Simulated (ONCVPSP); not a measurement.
# Building the ONCV potential for plutonium (Pu) (LDA (Perdew-Zunger), scalar-relativistic).

```json
{
  "Element": "plutonium",
  "Generator": "ONCVPSP 4.0.1",
  "Type": "optimised norm-conserving Vanderbilt (ONCV)",
  "Functional": "LDA (Perdew-Zunger)",
  "Relativity": "scalar-relativistic",
  "Frozen core": "[Rn]",
  "Valence charge": "8",
  "Reference configuration": "5f6 7s2",
  "Partial waves": "7s: rc 3.20 bohr, ncon 3, nbas 7, qcut 1.9 1/bohr, 3 projectors, debl 3 Ha; p scattering state at 0.03 Ha: rc 3.15 bohr, ncon 3, nbas 7, qcut 2.6 1/bohr, 2 projectors, debl 1 Ha; d scattering state at 0.28 Ha: rc 3.25 bohr, ncon 4, nbas 7, qcut 2.8 1/bohr, 2 projectors, debl 2.6 Ha; 5f: rc 1.50 bohr, ncon 4, nbas 9, qcut 11.8 1/bohr, 1 projector",
  "Local potential": "polynomial inside 1.40 bohr (lpopt 5, dvloc0 1 Ha)",
  "Core correction": "none"
}
```

In the d channel the program set the typed energies aside and used 0.050, 2.650 Ha.

Poles of the logarithmic derivatives, all-electron (AE) and pseudo (PS). s: poles at -1.8, 0.8, 4.2 (AE) and 0.8, 4.1 (PS) Ha. p: poles at -0.8, 1.7 (AE) and -0.6, 1.7, 3.0 (PS) Ha. d: poles at 0.3, 2.6 (AE) and 0.3, 2.6 (PS) Ha. f: poles at 1.2 (AE) and 1.2 (PS) Ha. Test radii: s 3.25, p 3.19, d 3.31, f 1.52 bohr.

- Cutoffs needed: 51 Ha and 58 Ha (the cutoffs (Ha) at which the residual kinetic energy of the hardest occupied pseudo-wave falls to 1 and 0.1 mHa per electron)
- Ghost test: ghosts flagged at negative energy: s at -59.7 eV, p at -18.2 eV, d at -129.8 eV; GHOST(+) flagged for p at 81.6 eV, s at 137.2 eV; a true bound ghost makes a file unfit for plane-wave use
- Configuration tests: 1 of 4 tests not solved or not reliable

The ONCVPSP run behind this needed 7 s on one thread (processor not recorded).
